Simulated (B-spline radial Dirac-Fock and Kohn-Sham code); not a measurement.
Relativistic shifts of the levels of Rf⁹³⁺

System: the Rf⁹³⁺ ion, [Ne] 3s1 (predicted ground configuration).

Both columns are ΔSCF binding energies of the configuration average from a radial B-spline solver: non-relativistic Hartree-Fock with a point nucleus, and Dirac-Fock with a finite nucleus and the Coulomb interaction alone, averaged over the two j levels with weights 2j+1.

```csv
shell,Hartree-Fock (eV),Dirac-Fock (eV),shift (eV),shift (%)
2p,32049.5,35346.8,+3297.32,+10.29
3s,13976.5,16710.1,+2733.60,+19.56
```

Relativity binds 2p, 3s more strongly, among those listed most of all 3s in relative terms.

Values without a named source are computed, but for edge energies of neutral atoms, which are taken from tables.
